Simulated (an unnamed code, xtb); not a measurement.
System: germanium monotelluride triplet, GeTe, charge 0, multiplicity 3. This is an excited triplet: at this geometry the singlet lies 1.66 eV lower at CCSD(T)/CBS(def2-TZVPPD,def2-QZVPPD). SMILES: [Ge]=[Te]

Atoms: Ge1, Te2. Bonds: Ge1-Te2.

Optimised bond lengths (Å) and angles (degrees) at several levels: GFN-FF with xtb; GFN1-xTB with xtb; B3LYP-D3(BJ)/def2-TZVP with the unnamed code. GFN-FF is a force field and takes no account of the spin state, so its length is not specific to the triplet.

```tsv
coordinate	GFN-FF	GFN1-xTB	B3LYP-D3(BJ)/def2-TZVP
Ge1-Te2	2.463	2.393	2.623
```
